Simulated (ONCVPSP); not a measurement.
PBEsol ONCV dataset for Se, scalar-relativistic all-electron reference.

Input for ONCVPSP 4.0.1:

```
# ATOM AND REFERENCE CONFIGURATION
# atsym  z   nc   nv     iexc    psfile
  Se 34.00    6    2  -116133      upf
#
#   n    l    f
    1    0    2.00
    2    0    2.00
    2    1    6.00
    3    0    2.00
    3    1    6.00
    3    2   10.00
    4    0    1.75
    4    1    4.25
#
# PSEUDOPOTENTIAL AND OPTIMIZATION
# lmax
    2
#
#   l,   rc,      ep,       ncon, nbas, qcut
    0    1.35    0.00    3    7    4.80
    1    1.40    0.00    5    8    4.90
    2    1.45    0.02    3    7    7.60
#
# LOCAL POTENTIAL
# lloc, lpopt,  rc(5),   dvloc0
    4    2    1.35    3.00
#
# VANDERBILT-KLEINMAN-BYLANDER PROJECTORs
# l, nproj, debl
    0    3    3.90
    1    2    1.50
    2    3    0.80
#
# MODEL CORE CHARGE
# icmod, fcfact, rcfact
    0    0.00    0.00
#
# LOG DERIVATIVE ANALYSIS
# epsh1, epsh2, depsh
   -2.00    5.00    0.02
#
# OUTPUT GRID
# rlmax, drl
    6.00    0.01
#
# TEST CONFIGURATIONS
# ncnf
    4
# nvcnf
#   n    l    f
    2
    4    0    2.00
    4    1    4.00
#
    2
    4    0    2.00
    4    1    3.00
#
    2
    4    0    2.00
    4    1    2.00
#
    2
    4    0    2.00
    4    1    3.50
#
```

Command:

```bash
oncvpsp.x < Se.dat > Se.out
```

The program printed (shortened: citation, most of the input echo, consistency checks and plot data are left out):

```
ONCVPSP  (Optimized Norm-Conservinng Vanderbilt PSeudopotential)
scalar-relativistic version 4.0.1

#   n    l    f        energy (Ha)
    1    0    2.00    -4.5921075E+02
    2    0    2.00    -5.9032965E+01
    2    1    6.00    -5.1939346E+01
    3    0    2.00    -7.8462079E+00
    3    1    6.00    -5.6288583E+00
    3    2   10.00    -1.9669903E+00
    4    0    1.75    -6.4328470E-01
    4    1    4.25    -2.4505995E-01

Reference configufation results
  iterations    24
  all-electron total energy (Ha)   -2.42820289D+03

Begin loop to  construct optimized pseudo wave functions
and semi-local pseudopoentials for all angular momenta

   Wellstate for l =  0  n =  6
     eigenvalue =   3.2567
     asymptotic potential =   3.7567
     half-point radius =  2.9371

   Wellstate for l =  0  n =  7
     eigenvalue =   7.1567
     asymptotic potential =   7.6567
     half-point radius =  2.7352

Calculating optimized projector #   1

 for l=   0

    Fraction of norm inside rc  0.260443
    Optimizing pswf for qcut=   4.79 a_B^-1,  ecut=  11.46 Ha
    Residual kinetic energy error=  8.22D-04 Ha

    Energy error per electron        Cutoff
         Ha          eV             Ha
         0.01000     0.27211        8.22
         0.00100     0.02721       11.32
         0.00010     0.00272       31.73
         0.00001     0.00027       64.17

Calculating optimized projector #   2

 for l=   0

    Fraction of norm inside rc  0.086472
    Optimizing pswf for qcut=   4.79 a_B^-1,  ecut=  11.46 Ha
    Residual kinetic energy error=  5.76D-03 Ha

    Energy error per electron        Cutoff
         Ha          eV             Ha
         0.01000     0.27211       10.81
         0.00100     0.02721       38.79
         0.00010     0.00272      109.95

Calculating optimized projector #   3

 for l=   0

    Fraction of norm inside rc  0.056546
    Optimizing pswf for qcut=   4.79 a_B^-1,  ecut=  11.46 Ha
    Residual kinetic energy error=  1.33D-01 Ha

    Energy error per electron        Cutoff
         Ha          eV             Ha
         0.01000     0.27211       26.47
         0.00100     0.02721      113.30
         0.00010     0.00272      143.22
         0.00001     0.00027      236.37

   Wellstate for l =  1  n =  5
     eigenvalue =   1.2549
     asymptotic potential =   1.7549
     half-point radius =  3.1364

Calculating optimized projector #   1

 for l=   1

    Fraction of norm inside rc  0.150516
    Optimizing pswf for qcut=   4.89 a_B^-1,  ecut=  11.95 Ha
    Residual kinetic energy error=  7.43D-03 Ha

    Energy error per electron        Cutoff
         Ha          eV             Ha
         0.01000     0.27211        4.27
         0.00100     0.02721       81.58
         0.00010     0.00272       99.23
         0.00001     0.00027      110.18

Calculating optimized projector #   2

 for l=   1

    Fraction of norm inside rc  0.140275
    Optimizing pswf for qcut=   4.89 a_B^-1,  ecut=  11.95 Ha
    Residual kinetic energy error=  1.91D-02 Ha

    Energy error per electron        Cutoff
         Ha          eV             Ha
         0.01000     0.27211       16.95
         0.00100     0.02721      105.66
         0.00010     0.00272      130.42
         0.00001     0.00027      144.06

   Wellstate for l =  2  n =  4
     eigenvalue =   0.0200
     asymptotic potential =   0.5200
     half-point radius = 85.5184

   Wellstate for l =  2  n =  5
     eigenvalue =   0.8200
     asymptotic potential =   1.3200
     half-point radius =  5.4167

   Wellstate for l =  2  n =  6
     eigenvalue =   1.6200
     asymptotic potential =   2.1200
     half-point radius =  5.2734

Calculating optimized projector #   1

 for l=   2

    Fraction of norm inside rc  0.000028
    Optimizing pswf for qcut=   7.59 a_B^-1,  ecut=  28.81 Ha
    Residual kinetic energy error=  1.50D-04 Ha

    Energy error per electron        Cutoff
         Ha          eV             Ha
         0.01000     0.27211        0.00
         0.00100     0.02721        0.11
         0.00010     0.00272       82.12

Calculating optimized projector #   2

 for l=   2

    Fraction of norm inside rc  0.057184
    Optimizing pswf for qcut=   7.59 a_B^-1,  ecut=  28.81 Ha
    Residual kinetic energy error=  1.48D-03 Ha

    Energy error per electron        Cutoff
         Ha          eV             Ha
         0.01000     0.27211        6.09
         0.00100     0.02721       36.28
         0.00010     0.00272      140.40

Calculating optimized projector #   3

 for l=   2

    Fraction of norm inside rc  0.068767
    Optimizing pswf for qcut=   7.59 a_B^-1,  ecut=  28.81 Ha
    Residual kinetic energy error=  5.05D-03 Ha

    Energy error per electron        Cutoff
         Ha          eV             Ha
         0.01000     0.27211       24.07
         0.00100     0.02721       78.91
         0.00010     0.00272      197.27

Construct Vanderbilt / Kleinmman-Bylander projectors

B matrix Hermiticity error, ll=   0
   1   2   -3.1575E-04
   1   3    5.8940E-04
   2   3    2.4601E-04

  Orthonormal projector coefficients  9.6977E+02  5.8813E+00  9.7588E-01

B matrix Hermiticity error, ll=   1
   1   2    9.1230E-05

  Orthonormal projector coefficients -3.0705E+01  2.6816E+00

B matrix Hermiticity error, ll=   2
   1   2    4.8123E-07
   1   3   -1.0373E-06
   2   3    2.2978E-05

  Orthonormal projector coefficients -5.9519E+01 -1.7715E+01  5.4234E+00

Pseudoatom total energy   -9.222445

Diagnostic tests using Vanderbilt-Kleinman-Bylander pseudopotentials
  1 or more projectors used as specified by nproj input data

   l    rcore       rmatch      e in        delta e   norm test  slope test

   0   1.3559143   1.3970828  -0.6432847  -0.0000093   0.9999888   1.0000174
   0   1.3559143   1.3970828   3.2567153   0.0003588   1.0004923   1.0004923
   0   1.3559143   1.3970828   7.1567153   0.0005793   1.0001510   1.0001510

   1   1.4054653   1.4481383  -0.2450599   0.0000055   1.0000509   1.0000385
run_diag: lschvkbbe ERROR   2   2   1  60  1.25494006E+00  1.07944606E+00
   1   1.4054653   1.4481383   1.2549401  -0.1754940   0.3032660   0.3947442

   2   1.4568271   1.5010595   0.0200000  -0.0011769   1.0006462   1.0006462
   2   1.4568271   1.5010595   0.8200000  -0.0018599   1.0006419   1.0006419
run_diag: lschvkbbe ERROR   3   3   2  60  1.62000000E+00  1.40800000E+00
   2   1.4568271   1.5010595   1.6200000  -0.2120000   0.8179797   0.3393014

 Testing for bound ghosts
   n   l    E NL Schr. Eq   E Basis Diag.   E Cutoff

   1   0       -0.643294       -0.629352    141.44

       1                       -3.891892    151.81  WARNING - GHOST(-)
   2   1       -0.245054       -0.202108    151.81

       2                       -1.962203    160.34  WARNING - GHOST(-)

 Testing for highly-localized positive-energy ghosts
       l    <radius>/rc     E Basis Diag.   E Cutoff

       0        0.710080       12.022160    141.44  WARNING - GHOST(+)

       0        0.436682       37.600944    141.44  WARNING - GHOST(+)

       0        0.995447      112.970049    141.44  WARNING - GHOST(+)

       0        0.796277      925.362032    141.44  WARNING - GHOST(+)

       2        0.300004       77.463816    160.34  WARNING - GHOST(+)

Test configuration 0

   n   l     f        eae           eps        diff
   1   0  2.0000 -459.21075389
   2   0  2.0000  -59.03296491
   2   1  6.0000  -51.93934587
   3   0  2.0000   -7.84620786
   3   1  6.0000   -5.62885828
   3   2 10.0000   -1.96699028
   4   0  1.7500   -0.64328470   -0.64329401   -9.31D-06
   4   1  4.2500   -0.24505995   -0.24505441    5.54D-06

    Total energies and differences
      AE_ref= -2.42820289D+03  AE_tst= -2.42820289D+03  dif=  0.00D+00
      PS_ref= -9.22244505D+00  PS_tst= -9.22244505D+00  dif= -1.78D-15
      PSP excitation error=  1.78D-15

Test configuration 1

   n   l     f        eae           eps        diff
   1   0  2.0000 -459.19527451
   2   0  2.0000  -59.01789627
   2   1  6.0000  -51.92432822
   3   0  2.0000   -7.83092369
   3   1  6.0000   -5.61365113
   3   2 10.0000   -1.95211331
   4   0  2.0000   -0.63547018   -0.63558001   -1.10D-04
   4   1  4.0000   -0.23925070   -0.23924370    7.01D-06

    Total energies and differences
      AE_ref= -2.42820289D+03  AE_tst= -2.42830219D+03  dif= -9.93D-02
      PS_ref= -9.22244505D+00  PS_tst= -9.32176802D+00  dif= -9.93D-02
      PSP excitation error=  2.35D-05

Test configuration 2

   n   l     f        eae           eps        diff
   1   0  2.0000 -459.58638649
   2   0  2.0000  -59.40586824
   2   1  6.0000  -52.31271640
   3   0  2.0000   -8.21718438
   3   1  6.0000   -5.99983704
   3   2 10.0000   -2.33761893
   4   0  2.0000   -0.98769296   -0.98806020   -3.67D-04
   4   1  3.0000   -0.56660317   -0.56688084   -2.78D-04

    Total energies and differences
      AE_ref= -2.42820289D+03  AE_tst= -2.42790346D+03  dif=  2.99D-01
      PS_ref= -9.22244505D+00  PS_tst= -8.92286999D+00  dif=  3.00D-01
      PSP excitation error= -1.51D-04

Test configuration 3

   n   l     f        eae           eps        diff
   1   0  2.0000 -460.04667676
   2   0  2.0000  -59.85982785
   2   1  6.0000  -52.76748483
   3   0  2.0000   -8.66754969
   3   1  6.0000   -6.45001095
   3   2 10.0000   -2.78640926
   4   0  2.0000   -1.38431836   -1.38506483   -7.46D-04
   4   1  2.0000   -0.93678169   -0.93762524   -8.44D-04

    Total energies and differences
      AE_ref= -2.42820289D+03  AE_tst= -2.42715497D+03  dif=  1.05D+00
      PS_ref= -9.22244505D+00  PS_tst= -8.17371885D+00  dif=  1.05D+00
      PSP excitation error= -8.09D-04

Test configuration 4

   n   l     f        eae           eps        diff
   1   0  2.0000 -459.38126695
   2   0  2.0000  -59.20268257
   2   1  6.0000  -52.10927755
   3   0  2.0000   -8.01506390
   3   1  6.0000   -5.79776651
   3   2 10.0000   -2.13596930
   4   0  2.0000   -0.80508402   -0.80529770   -2.14D-04
   4   1  3.5000   -0.39672557   -0.39682348   -9.79D-05

    Total energies and differences
      AE_ref= -2.42820289D+03  AE_tst= -2.42814378D+03  dif=  5.91D-02
      PS_ref= -9.22244505D+00  PS_tst= -9.16331875D+00  dif=  5.91D-02
      PSP excitation error= -2.17D-05
```

Note: ghosts flagged at negative energy: p at -105.9 eV, d at -53.4 eV; GHOST(+) flagged for s at 327.1 eV. A true bound ghost makes a file unfit for plane-wave use.

The run took about 3.3 s on one core of a shared server CPU.
